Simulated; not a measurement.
`CC1(C)C=N1` + `[NH2][AlH][OH]` → `[CH3][Al]([NH2])[OH]` + `CC1C=N1`  (formal exchange of groups at a C–C bond)

Calculated with an electronic-structure code (gas phase, PBE0-D4/def2-TZVP geometries, no zero-point term in ΔE). CBS: MP2 limit from def2 TZ/QZ plus the TZ coupled-cluster correction, frozen cores. This one scheme is used for every species. DFT in def2-TZVPP. One conformer a species, not always the lowest.

`CC1(C)C=N1`:

Z-matrix (Å, degrees):
```
C
C 1 1.504
H 1 1.095 2 110.5
H 1 1.094 2 110.9 3 119.1
H 1 1.091 2 111.3 3 -120.3
C 2 1.504 1 115.3 3 -57.4
C 2 1.445 1 120.9 3 141.5
N 2 1.529 1 116.5 3 84.6
H 6 1.091 2 111.3 1 177.6
H 6 1.094 2 110.9 1 -61.7
H 6 1.095 2 110.5 1 57.3
H 7 1.085 2 152.9 1 80.1
```

`[NH2][AlH][OH]`:

Z-matrix (Å, degrees):
```
N
Al 1 1.760
H 1 1.006 2 124.4
H 1 1.007 2 125.1 3 -180.0
O 2 1.698 1 116.8 3 -180.0
H 2 1.579 1 120.8 3 -0.1
H 5 0.955 2 123.2 1 180.0
```

`[CH3][Al]([NH2])[OH]`:

Cartesian coordinates in Å:
```
C -0.080 -0.894 1.390
Al -0.131 -0.052 -0.357
N 0.638 1.514 -0.660
O -0.945 -0.861 -1.613
H 0.329 -1.907 1.325
H -1.087 -0.988 1.808
H 0.526 -0.333 2.105
H 1.135 2.039 0.040
H 0.650 2.013 -1.535
H -1.034 -0.531 -2.504
```

`CC1C=N1`:

Cartesian coordinates in Å:
```
C -0.370 -0.947 -0.454
C -0.328 0.394 0.216
C 0.899 1.040 0.614
N 0.459 1.519 -0.451
H -1.139 -0.969 -1.231
H 0.589 -1.182 -0.918
H -0.603 -1.735 0.267
H -1.257 0.714 0.685
H 1.750 1.166 1.273
```

```csv
level,ΔE (kJ/mol)
PBE-D4,-30.5
HF/CBS(def2),-27.0
```

Problem. What does CCSD(T)/CBS give? (Estimate.)

Solution. Computed: -29.1 kJ/mol. The listed levels differ from it by -1.4, 2.1 kJ/mol.

Largest T1 diagnostic among the species: 0.011.

The D4 term adds +3.5 kJ/mol with B3LYP and +1.8 kJ/mol with PBE0; it sums over pairs of atoms, weighted by their polarisabilities, and B3LYP, whose exchange is more repulsive, gets the larger term.

B3LYP here is the variant with VWN-RPA as its local correlation; programs differ in this.

CCSD(T)/CBS has its own doubt, a few kJ/mol and more with outer-core shells, so smaller differences from it don't rank the levels.

Wall times of runs on species here (7 to 12 atoms): PBE-D4/def2-TZVPP single point (4 runs), 1.9 to 2.7 s each on 2 to 4 threads; PBE0-D4/def2-TZVPP single point (4 runs), 1.9 to 2.8 s each on 2 to 4 threads; PBE0-D4/def2-TZVP relaxation (4 runs), 16 to 21 s each on 2 to 4 threads; CCSD(T)/def2-TZVPP single point (4 runs), 16 s to 1.7 min each on 2 to 4 threads; PBE0-D4/def2-TZVP vibrational analysis (3 runs), 62 s to 2.2 min each on 2 threads. They ran on Arm Neoverse V1 or Arm Neoverse V2 (where recorded). Some hosts were shared, so the times are rough. The program was a development build.
